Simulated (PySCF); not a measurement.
H2N, charge -1, singlet, at a GFN2-xTB geometry (a state made from the parent by changing its charge); PySCF with MP2/def2-SVPD.

Here is a job for PySCF.
```python
from pyscf import gto, scf, mp

mol = gto.M(
    atom='''
N     0.00830871    0.14420838    0.03600876
H    -0.83900747   -0.45692595   -0.13059056
H     0.78084648   -0.55253269   -0.12147079
''',
    basis='def2-svpd',
    charge=-1,
    verbose=4,
)

mf = scf.RHF(mol)
mf.kernel()

pt = mp.MP2(mf)
pt.kernel()
print('E(MP2) = %.10f' % pt.e_tot)
```

What the program printed (banner, timings and long lists left out):

```
PySCF version 2.14.0

[INPUT] verbose = 4
[INPUT] num. atoms = 3
[INPUT] num. electrons = 10
[INPUT] charge = -1
[INPUT] spin (= nelec alpha-beta = 2S) = 0
[INPUT] symmetry False subgroup None
[INPUT] Mole.unit = angstrom
[INPUT] Symbol           X                Y                Z      unit          X                Y                Z       unit  Magmom
[INPUT]  1 N      0.008308710000   0.144208380000   0.036008760000 AA    0.015701186348   0.272514343067   0.068046694485 Bohr   0.0
[INPUT]  2 H     -0.839007470000  -0.456925950000  -0.130590560000 AA   -1.585494334764  -0.863464904707  -0.246780392854 Bohr   0.0
[INPUT]  3 H      0.780846480000  -0.552532690000  -0.121470790000 AA    1.475585992531  -1.044135458969  -0.229546525235 Bohr   0.0

nuclear repulsion = 7.3672512107016
number of shells = 16
number of NR pGTOs = 50
number of NR cGTOs = 36
basis = def2-svpd
ecp = {}

******** <class 'pyscf.scf.hf.RHF'> ********
method = RHF
initial guess = minao
damping factor = 0
level_shift factor = 0
DIIS = <class 'pyscf.scf.diis.CDIIS'>
diis_start_cycle = 1
diis_space = 8
diis_damp = 0
SCF conv_tol = 1e-09
SCF conv_tol_grad = None
SCF max_cycles = 50
direct_scf = True
direct_scf_tol = 1e-13
Set gradient conv threshold to 3.16228e-05
Initial guess from minao.
init E= -55.1417638617472
  HOMO = -0.231005614796597  LUMO = 0.107335320651139  gap/eV = 9.20673
cycle= 1 E= -55.407625267397  delta_E= -0.266  |g|= 0.485  |ddm|= 1.45
  HOMO = 0.0774786104448593  LUMO = 0.368941391189274  gap/eV = 7.93111
cycle= 2 E= -55.4409932296965  delta_E= -0.0334  |g|= 0.382  |ddm|=  1.3
  HOMO = -0.0348618018241842  LUMO = 0.360606556493965  gap/eV = 10.76124
cycle= 3 E= -55.4749472509035  delta_E= -0.034  |g|= 0.0167  |ddm|= 0.384
  HOMO = -0.0387864137912723  LUMO = 0.361103944531546  gap/eV = 10.88157
cycle= 4 E= -55.4751075380862  delta_E= -0.00016  |g|= 0.00569  |ddm|= 0.0896
  HOMO = -0.0403871717329833  LUMO = 0.360245904875003  gap/eV = 10.90178
cycle= 5 E= -55.4751326630389  delta_E= -2.51e-05  |g|= 0.00151  |ddm|= 0.0367
  HOMO = -0.0399216352608605  LUMO = 0.360164098619386  gap/eV = 10.88689
cycle= 6 E= -55.4751357291005  delta_E= -3.07e-06  |g|= 0.00048  |ddm|= 0.0127
  HOMO = -0.0398249181479278  LUMO = 0.360136218758503  gap/eV = 10.88350
cycle= 7 E= -55.4751360622776  delta_E= -3.33e-07  |g|= 0.000126  |ddm|= 0.00401
  HOMO = -0.0398065866749668  LUMO = 0.360128874490145  gap/eV = 10.88280
cycle= 8 E= -55.4751360802746  delta_E= -1.8e-08  |g|= 2.19e-05  |ddm|= 0.00064
  HOMO = -0.0398034765548196  LUMO = 0.360128683049024  gap/eV = 10.88271
cycle= 9 E= -55.4751360808597  delta_E= -5.85e-10  |g|= 5.07e-06  |ddm|= 0.000262
  HOMO = -0.0398031385609876  LUMO = 0.36012869793392  gap/eV = 10.88270
Extra cycle  E= -55.4751360808814  delta_E= -2.17e-11  |g|= 2.43e-06  |ddm|= 4.02e-05
converged SCF energy = -55.4751360808814

******** <class 'pyscf.mp.mp2.RMP2'> ********
nocc = 5, nmo = 36
E(RMP2) = -55.6938505046029  E_corr = -0.218714423721497
E(SCS-RMP2) = -55.6905160089154  E_corr = -0.215379928033916
E_corr(same-spin) = -0.054320054344478
E_corr(oppo-spin) = -0.164394369377019
E(MP2) = -55.6938505046
```
